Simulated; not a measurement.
All-electron atom: Os III in [Xe] 4f14 5d6. All-electron calculation, non-relativistic Kohn-Sham, exchange-only r2SCAN, spin-polarised, spherical densities, point nucleus; open shells are filled with parallel spins first (spin-orbit coupling, left out, can overturn this in heavy ions); meta-GGA in the generalised Kohn-Sham scheme; relativity is left out, which matters for an element this heavy. Program: a radial shooting solver on a logarithmic mesh with Libxc functionals.

Normalised radial functions P(r) = r R(r), r in bohr:

r	4f up
0.0007657	0.0000
0.001021	0.0000
0.001362	0.0000
0.001817	0.0000
0.002423	0.0000
0.003232	0.0000
0.00431	0.0000
0.005749	0.0000
0.007668	0.0000
0.01023	0.0001
0.01364	0.0003
0.01819	0.0008
0.02426	0.0024
0.03236	0.0066
0.04317	0.0174
0.05757	0.0433
0.0774	0.1030
0.1032	0.2201
0.1377	0.4243
0.1837	0.7218
0.2449	1.0616
0.3267	1.3258
0.4357	1.3810
0.5812	1.1838
0.7751	0.8328
1.034	0.4769
1.379	0.2186
1.839	0.0763
2.453	0.0188
3.272	0.0029
4.364	0.0002
5.82	0.0000

4f up: eigenvalue -78.110 eV, 0 radial nodes, <r> = 0.543 bohr, 90 % of the charge inside 0.881 bohr.

The run behind this took 0.27 s (wall time) on one thread (processor not recorded).
